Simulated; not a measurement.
Reactions of C$_{5}$H$_{8}$O, SMILES `C#CCOCC`.

Program: an electronic-structure code. Geometries: PBE0-D4/def2-TZVP. ΔE: electronic, gas phase. CBS: MP2 limit from def2 TZ/QZ plus the TZ coupled-cluster correction, frozen cores. This one scheme is used for every species. DFT in def2-TZVPP. For Mg, V outer-core shells are correlated without core-valence functions, which leaves a few kJ/mol of doubt a bond. Scalar relativity is left out up to krypton. One conformer a species, not always the lowest.

| reaction | r2SCAN-D4 (kJ/mol) | CCSD/CBS(def2) (kJ/mol) | ωB97M-V (kJ/mol) | CCSD(T)/CBS(def2) (kJ/mol) |
| --- | --- | --- | --- | --- |
| `C#CCOCC` + `C1[SiH2]S1` → `C#CC1[SiH2]S1` + `CCOC` | -6 | -2 | -2 | -3 |
| `C#CCOCC` + `[O]=[V]([OH])([OH])[F]` → `C[O][V](=[O])([OH])[F]` + `C#CCOC` | 54 | 58 | 59 | 56 |
| `C#CCOCC` + `[AlH2][SiH3]` → `C[CH2][AlH][SiH3]` + `C#CCO` | -55 | -55 | -55 | -56 |
| `C#CCOCC` + `F[SiH3]` → `C#CC[SiH2]F` + `CCO` | -87 | -87 | -86 | -86 |
| `C#CCOCC` + `c1ccsc1` → `Cc1cccs1` + `C#CCOC` | 8 | 8 | 9 | 8 |
| `C#CCOCC` + `BN=C` → `C#CBN=C` + `CCOC` | -63 | -64 | -60 | -63 |
| `C#CCOCC` + CH₃OH → `C#CCOC` + `CCO` | 5 | 5 | 5 | 6 |
| `C#CCOCC` + `[NH2][MgH]` → `C[CH2][Mg][NH2]` + `C#CCO` | -27 | -36 | -27 | -37 |
| `C#CCOCC` + NH₃ → `CCOCN` + `C#C` | 25 | 22 | 22 | 23 |

Largest T1 diagnostic: 0.032, for `[O]=[V]([OH])([OH])[F]`, so its coupled-cluster energy is less sure.

Wall times of runs on species here: PBE0-D4/def2-TZVP vibrational analysis (21 runs), 6 s to 5.2 min each. They ran on 2 to 4 threads of various AMD EPYC, Arm Neoverse and Intel Xeon processors (where recorded), plus one NVIDIA H100 GPU for one of the runs. Some shared hosts and GPUs; development build.
